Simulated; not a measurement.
Reaction (formal exchange of groups at the Se–Si bond): `N[SiH](F)[SeH]` + `C=CF` → `C=C(F)[SeH]` + `N[SiH2]F`

Calculated with an electronic-structure code (gas phase, PBE0-D4/def2-TZVP geometries, no zero-point term in ΔE). CCSD(T)/CBS is the MP2 limit (def2-TZVPP, def2-QZVPP) plus CCSD(T) − MP2 in def2-TZVPP, frozen cores. Functionals use def2-TZVPP. For Se outer-core shells are correlated without core-valence functions, which leaves a few kJ/mol of doubt a bond. Scalar relativity is left out up to krypton. Each species was taken in one conformer, which may not be the lowest.

Problem. Is it downhill or uphill in electronic energy at CCSD(T)/CBS, and by how much? (Estimate.)

Solution. The program gave: Uphill: ΔE = +26.0 kcal/mol.

Problem. What do these levels give: LDA (SPW92), r2SCAN-D4, r2SCANh-D4, BHLYP-D4, CAM-B3LYP-D4, PBE-QIDH, LC-ωPBE, MP2/def2-SVP, CCSD/def2-SVP, SCS-MP2/def2-TZVPP, CCSD/def2-TZVPP, HF/CBS(def2)? (Best estimate.)

Solution. The program gave: LDA (SPW92) 24.0, r2SCAN-D4 25.5, r2SCANh-D4 26.0, BHLYP-D4 26.6, CAM-B3LYP-D4 24.9, PBE-QIDH 26.0, LC-ωPBE 25.6, MP2/def2-SVP 24.5, CCSD/def2-SVP 24.7, SCS-MP2/def2-TZVPP 24.0, CCSD/def2-TZVPP 25.1, HF/CBS(def2) 27.1 kcal/mol.

Largest T1 diagnostic among the species: 0.012.

From r2SCAN to r2SCAN0 (25 % exact exchange), in def2-TZVPP and without D4, ΔE moves by +1.1 kcal/mol. In def2-TZVPP, CCSD(T) changes the Hartree–Fock value by −2.6 kcal/mol (the triples alone add −0.6 kcal/mol) and MP2 changes it by −2.6 kcal/mol. Leaving LDA and LC-ωPBE aside and taking each functional with its dispersion term where it has one, the values, not all of them listed here, spread over 3.2 kcal/mol, from BLYP-D4 to r2SCAN0-D4.

Wall-clock times of runs on species here (6 to 8 atoms): BLYP-D4/def2-TZVPP single point (4 runs), 0.9 to 1.9 s each; CCSD(T)/def2-SVP single point (4 runs), 0.65 to 4.4 s each; r2SCAN0-D4/def2-TZVPP single point (4 runs), 2 to 4.5 s each; PBE0-D4/def2-TZVP vibrational analysis (4 runs), 30 to 99 s each. They ran on 2 to 4 threads (processor not recorded). The program was a development build.
